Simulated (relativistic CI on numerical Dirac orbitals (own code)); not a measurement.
Line list: Forbidden lines, Cn XLIII

Method of calculation: Dirac-Coulomb-Breit CI, orbitals from a KLI potential per configuration, QED by a radiative potential, unscaled Slater integrals (own radial code, finite nucleus).

CI space (outside the closed core [Kr] 4d10 4f14): 5s²5p⁶5d², 5s²5p⁶5d5f, 5s²5p⁵5d³, 5s²5p⁶5d5g, 5s²5p⁶5d6s, 5s²5p⁵5d²5f, 5s5p⁶5d³, 5s²5p⁶5f6s, 5s²5p⁵5d²5g, 5s²5p⁶5d6p, 5s5p⁶5d²5f, 5s²5p⁶5f5g, 5s²5p⁶6s6p, 5s²5p⁶5d6d, 5s²5p⁵5d²6s, 5s5p⁶5d²5g, 5s²5p⁶5g6p, 5s²5p⁶5d6f, 5s²5p⁵5d²6p, 5s²5p⁶5d7s, 5s²5p⁶5f², 5s²5p⁵5f³, 5s²5p⁶5g², 5s²5p⁵5f5g², 5s²5p⁶6s², 5s²5p⁵5f6s², 5s²5p⁶5f6p, 5s²5p⁵5f²6p, 5p⁶5d⁴, 5p⁵5d⁵, 5p⁵5d⁴5f, 5s²5p⁶5g6s, 5s²5p⁵5f5g6s, 5s²5p⁶6p², 5s²5p⁵5f6p². Double excitations out of closed p, d and f shells are left out; levels of such configurations are missing from the list, as are those of other unlisted configurations, and high levels can miss mixing partners. These lack a partner that the ground configuration has and come out too high: 5s²5p⁵5d²5g, 5s5p⁶5d²5f, 5s²5p⁵5d²6s, 5s5p⁶5d²5g, 5s²5p⁵5d²6p.

```tsv
λ vac (Å)	Lower	Upper	Type	A (s⁻¹)	gf	Branching (%)
36.265	5s²5p⁶5d² ³F3 [3]	5s²5p⁶5d6s ¹D2 [105]	E2	1.10e+08	1.08e-04	6.5
36.434	5s²5p⁶5d² ³F3 [3]	5s²5p⁶5d6s ³D3 [104]	E2	1.25e+08	1.74e-04	8.8
36.500	5s²5p⁶5d² ³F2 [1]	5s²5p⁶5d6s ³D2 [103]	E2	2.74e+08	2.74e-04	20.8
36.593	5s²5p⁶5d² ³F2 [1]	5s²5p⁶5d6s ³D1 [102]	E2	2.26e+08	1.36e-04	24.1
36.620	5s²5p⁶5d² ³P2 [4]	5s²5p⁶5d6s ¹D2 [105]	E2	4.79e+07	4.82e-05	2.8
36.775	5s²5p⁶5d² ¹G4 [6]	5s²5p⁶5d6s ¹D2 [105]	E2	2.21e+08	2.24e-04	13.1
36.792	5s²5p⁶5d² ³P2 [4]	5s²5p⁶5d6s ³D3 [104]	E2	1.07e+08	1.52e-04	7.5
36.926	5s²5p⁶5d² ³P1 [5]	5s²5p⁶5d6s ³D3 [104]	E2	7.51e+07	1.07e-04	5.3
36.948	5s²5p⁶5d² ¹G4 [6]	5s²5p⁶5d6s ³D3 [104]	E2	1.09e+08	1.56e-04	7.7
37.340	5s²5p⁶5d² ³P0 [2]	5s²5p⁶5d6s ³D2 [103]	E2	7.21e+07	7.54e-05	5.5
41.379	5s²5p⁶5d² ³F3 [3]	5s²5p⁶5d6s ³D2 [103]	E2	1.23e+08	1.57e-04	9.3
41.449	5s²5p⁶5d² ³F4 [7]	5s²5p⁶5d6s ¹D2 [105]	E2	1.85e+08	2.39e-04	11.0
41.498	5s²5p⁶5d² ³F3 [3]	5s²5p⁶5d6s ³D1 [102]	E2	1.29e+08	9.97e-05	13.7
41.670	5s²5p⁶5d² ³F4 [7]	5s²5p⁶5d6s ³D3 [104]	E2	2.17e+08	3.96e-04	15.3
41.828	5s²5p⁶5d² ¹D2 [8]	5s²5p⁶5d6s ¹D2 [105]	E2	2.02e+08	2.65e-04	12.0
41.842	5s²5p⁶5d² ³P2 [4]	5s²5p⁶5d6s ³D2 [103]	E2	4.26e+07	5.59e-05	3.2
41.964	5s²5p⁶5d² ³P2 [4]	5s²5p⁶5d6s ³D1 [102]	E2	1.40e+08	1.11e-04	15.0
42.044	5s²5p⁶5d² ¹G4 [6]	5s²5p⁶5d6s ³D2 [103]	E2	2.22e+08	2.94e-04	16.9
42.053	5s²5p⁶5d² ¹D2 [8]	5s²5p⁶5d6s ³D3 [104]	E2	3.71e+07	6.89e-05	2.6
42.138	5s²5p⁶5d² ³P1 [5]	5s²5p⁶5d6s ³D1 [102]	E2	1.13e+08	8.99e-05	12.0
43.011	5s²5p⁶5d² ¹S0 [9]	5s²5p⁶5d6s ¹D2 [105]	E2	4.39e+07	6.09e-05	2.6
48.095	5s²5p⁵5d³ ³I°7 [45]	5s²5p⁵5d³ ³I°6 [377]	E2	1.28e+07	5.75e-05	6.1
48.095	5s²5p⁵5d³ ³I°7 [45]	5s²5p⁵5d³ ³I°6 [377]	M1	7.50e+07	3.38e-04	35.9
48.390	5s²5p⁵5d³ ³D°2 [42]	5s²5p⁵5d³ ³P°0 [358]	E2	4.38e+07	1.54e-05	3.5
48.992	5s²5p⁵5d³ ³H°6 [52]	5s²5p⁵5d³ ³I°6 [377]	E2	1.93e+07	9.04e-05	9.3
48.992	5s²5p⁵5d³ ³H°6 [52]	5s²5p⁵5d³ ³I°6 [377]	M1	3.87e+07	1.81e-04	18.5
49.591	5s²5p⁵5d³ ³D°1 [53]	5s²5p⁵5d³ ³P°0 [358]	M1	5.05e+07	1.86e-05	4.1
50.338	5s²5p⁵5d³ ³G°5 [60]	5s²5p⁵5d³ ³I°6 [377]	M1	6.70e+06	3.31e-05	3.2
50.338	5s²5p⁵5d³ ³G°5 [60]	5s²5p⁵5d³ ³I°6 [377]	E2	8.98e+06	4.43e-05	4.3
51.692	5s²5p⁶5d5f ¹G°4 [66]	5s²5p⁵5d³ ³I°6 [377]	E2	4.54e+06	2.37e-05	2.2
```

Terms are leading LS components. Brackets give the number of a level in order of energy, since labels repeat. The list gives strong lines, with weight on those to low levels, among the lowest 400 of 6593 levels, so that lines to higher ones, which can be the strongest, are missing. Levels whose partners in the same complex of configurations lie outside the list can be far off, and so can their lines. Rates are taken at the computed energies, electric ones in the length gauge.

At this charge energies of transitions that change n are usually good to better than 1 %, and those within a shell (Δn = 0) to a few per cent.

LS names give the leading component of a level, which can be under half, so a name can repeat, a term be missing and a line seem to break the LS rules.

Timing: the run behind this took 9.7 s on one thread of Arm Neoverse V2. The host was shared with other jobs.
